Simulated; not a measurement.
The numbers below are computed, except where a source is named.
Valence configurations of Rn+. Code: a radial shooting solver on a logarithmic mesh with Libxc functionals. Model: Dirac Kohn-Sham, PBE, spin-unpolarised, spherical densities, point nucleus; open shells are shared between the two j in proportion to 2j + 1. Energies are relative to [Hg] 6p5; eigenvalues in eV.

| valence | E (eV) | e(4f5/2) | e(4f7/2) | e(5d3/2) | e(5d5/2) | e(6p1/2) |
|---|---|---|---|---|---|---|
| [Hg] 6p5 | 0.000 | -229.01 | -221.97 | -57.963 | -53.537 | -18.836 |
| [Xe] 4f14 5d10 6s1 6p6 | 14.539 | -230.73 | -223.68 | -59.508 | -55.060 | -19.617 |
| [Xe] 4f14 5d9 6s2 6p6 | 40.911 | -236.01 | -228.96 | -62.936 | -58.356 | -20.388 |
| [Xe] 4f13 5d10 6s2 6p6 | 219.27 | -251.59 | -244.37 | -65.359 | -60.565 | -20.564 |
| [Xe] 4f13.5 5d10 6s2 6p5.5 | 107.00 | -240.23 | -233.10 | -61.640 | -57.031 | -19.701 |
| [Xe] 4f14 5d9.5 6s2 6p5.5 | 20.006 | -232.51 | -225.46 | -60.458 | -55.955 | -19.618 |
| [Xe] 4f14 5d10 6s1.5 6p5.5 | 7.237 | -229.87 | -222.83 | -58.742 | -54.305 | -19.231 |

NIST lists [Hg] 6p5 as the ground configuration; this level of theory agrees among the configurations tried. The energies are those of spherical spin-averaged densities, not of single terms.

Cost: 7 timed runs behind this took 0.17 to 0.18 s of wall time each (median 0.18 s), on one thread (processor not recorded).
